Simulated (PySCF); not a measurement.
**NMR parameters of (Me2Al-mu-OMe)2**

(Me2Al-mu-OMe)2, C6H18Al2O2, point group C1.

Cartesian coordinates in Å; atom numbers follow the order of the lines, from 1:
```xyz
28

Al   -0.4155   -0.7000   -1.1789
C    -1.6261    0.3026   -2.3504
C     0.1833   -2.5172   -1.6023
O    -0.9096   -0.5112    0.6149
C    -2.0806   -0.9209    1.2733
Al    0.4306    0.6576    1.1918
C    -0.2787    2.4681    1.4454
C     1.6441   -0.1792    2.4837
O     0.9932    0.3659   -0.5667
C     2.1239    0.8530   -1.2420
H    -2.5837   -0.2236   -2.5069
H    -1.1942    0.4598   -3.3540
H    -1.8633    1.2979   -1.9385
H    -0.6651   -3.2155   -1.7067
H     0.8488   -2.9241   -0.8229
H     0.7335   -2.5586   -2.5583
H    -2.9005   -0.2002    1.1146
H    -1.8997   -1.0122    2.3562
H    -2.4048   -1.9067    0.9030
H    -0.8686    2.5537    2.3745
H     0.5237    3.2222    1.5194
H    -0.9357    2.7713    0.6130
H     1.9274   -1.2009    2.1808
H     1.1922   -0.2494    3.4883
H     2.5774    0.3971    2.6073
H     1.9428    1.8657   -1.6395
H     2.9906    0.8921   -0.5625
H     2.3848    0.1896   -2.0819
```

GIAO calculations in PySCF 2.14 on the PBE0-D3(BJ)/def2-SVP structure: isolated species, non-relativistic, equivalent atoms averaged; basis pcSseg-1 (pcSseg-2 on Al).

(1) Give the isotropic shieldings (ppm) with B3LYP, PBE, PBE0.

(2) And the chemical shifts, against references computed in the same way?

(3) Which part of the shielding of Al1/Al6 depends on the functional?

Answers

(1) 
```csv
atoms,environment,B3LYP,PBE,PBE0
Al1/Al6,"aluminium bonded to 2 C, 2 O",392.9,383.5,400.3
O4/O9,"oxygen bonded to C, 2 Al",306.9,299.3,311.6
C5/C10,"carbon bonded to O, 3 H",129.2,129.1,134.7
C2/C3/C7/C8,"carbon bonded to Al, 3 H",193.4,194.3,197.9
H17/H18/H19/H26/H27/H28,hydrogen on a carbon bonded to O,27.86,27.62,27.77
H11/H12/H13/H14/H15/H16/H20/H21/H22/H23/H24/H25,hydrogen on a carbon bonded to Al,32.09,31.89,31.95
HOMO–LUMO gap (eV),–,7.02,5.46,7.54
```

(2) 
```
                                          atoms  nucleus, reference  B3LYP    PBE   PBE0
                                        Al1/Al6  ²⁷Al, [Al(H2O)6]3+  178.2  177.3  175.9
                                          O4/O9            ¹⁷O, H2O   27.2   35.3   22.9
                                         C5/C10            ¹³C, TMS   50.1   50.9   49.7
                                    C2/C3/C7/C8            ¹³C, TMS  -14.2  -14.2  -13.5
                        H17/H18/H19/H26/H27/H28             ¹H, TMS   3.52   3.58   3.49
H11/H12/H13/H14/H15/H16/H20/H21/H22/H23/H24/H25             ¹H, TMS  -0.70  -0.69  -0.69
```

(3) Diamagnetic: B3LYP 802, PBE 803, PBE0 802 ppm; paramagnetic: B3LYP -409, PBE -419, PBE0 -401 ppm. The diamagnetic part, set mainly by inner electrons, hardly moves; the paramagnetic part goes with low-lying magnetically allowed excitations and carries the spread.

Experimental scales use liquid or dissolved standards, which lie at an offset from isolated H2O (liquid H2O: subtract about 36 ppm).

Wall time of the runs with 28 atoms in the input: B3LYP/pcSseg-1 Al:pcSseg-2 NMR shielding, 42 s; PBE/pcSseg-1 Al:pcSseg-2 NMR shielding, 50 s; PBE0/pcSseg-1 Al:pcSseg-2 NMR shielding, 57 s. They ran on 2 threads of Intel Xeon 6975P-C. Each time covers all that its run computed. The hosts were shared, so the times are rough.
